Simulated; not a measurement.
Task: Charge is removed step by step from the 4s level of Pa3+, starting from [Rn] 5f2. Level of theory: scalar-relativistic Kohn-Sham, SCAN, spin-unpolarised, spherical densities, finite nucleus; meta-GGA in the generalised Kohn-Sham scheme; Fermi nuclear charge, rms radius 5.6995 fm (a radial shooting solver on a logarithmic mesh with Libxc functionals). At the starting occupation the eigenvalue is -1375.1 eV. Estimate the energy to remove one whole electron from this level, the eigenvalue at the end, and how far E(n) bends from a straight line.

Result: Delta-SCF 1393.8 eV; final eigenvalue -1416.3 eV; the deviation from the straight line is -5.148 eV at 0.5 electron removed, the largest on the grid computed. Slater's transition state (half an electron removed) gives 1395.5 eV. Integrating minus the eigenvalue over the occupation (Janak's theorem) gives 1395.6 eV. In this scalar-relativistic scheme the density is built from large components alone, so the theorem holds only approximately. The mean slope of the eigenvalue, de/dn, is 41.2 eV per electron.

Timing: 9 timed runs behind this took 0.11 to 0.12 s of wall time each (median 0.12 s), on one thread (processor not recorded).
